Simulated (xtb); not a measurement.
Here is a job for xtb.
```
$ xtb mol.xyz --gfn 0 --chrg -1 --json

# file mol.xyz
7

C     -0.52440100     0.29802200     0.00000000
C      0.98142600     0.13821800     0.00000000
Cl    -1.34795400    -1.28958400     0.00000000
H     -0.86938000     0.83203500     0.88524800
H     -0.86938000     0.83203500    -0.88524800
H      1.31484500    -0.40536400     0.88539800
H      1.31484500    -0.40536400    -0.88539800
```

Q: What is the computed HOMO-LUMO gap (xtb with GFN0-xTB)?

A: 4.62 eV

Q: What partial charges in atom order does GFN0-xTB give?

A: C1 0.05, C2 -0.54, Cl3 -0.51, H4 -0.06, H5 -0.06, H6 0.06, H7 0.06

Q: Give the total energy at the level GFN0-xTB.

A: -12.095470 Ha
